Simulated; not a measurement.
Starting geometry of a relaxation: [OH2]+, start shape: linear.

```xyz
3

O      0.0000     0.0000     0.0000
H      0.0000     0.0000     1.0155
H      0.0000     0.0000    -1.0155
```
Charge +1, spin multiplicity 2.

Q: Where does a relaxation with frozen-core CCSD(T)/def2-TZVP, unrestricted take it?

A: After 4 energy evaluations the energy has fallen by 0.46 kcal/mol and the intended bonds are there, in a shape that is linear. The end point (D∞h): saddle of order 2, 1405i, 270i cm⁻¹. The lowest imaginary mode moves mainly H2, H3. The symmetry of the start probably held the run here.
Pushed off the saddle, the structure relaxes by a further 22.7 kcal/mol and now the bonds are those of the previous point, in a shape that is bent, 110° (now against before: sorted bond angles differing by up to 70°). The end point (C2v): minimum.

Final distances O1–H2 1.005 Å, O1–H3 1.005 Å; angles at O1 110°.

At the end point <S²> of the reference = 0.76. At the first point: This linear structure has bending modes that are not degenerate, as happens for one component of a Π or Δ state; one real determinant describes such a state only in part. At the first point: The multiplicity was held at 2; other spin states were not compared, and one may lie lower. Bonds are judged by distance (1.2 times the sum of covalent radii, 1.32 for bridging hydrogen, 1.5 where pieces are held stiffly; atoms across a flat four-ring of two O, N, S or halogen bridges, and doubly bridged s-block atoms, are not joined).
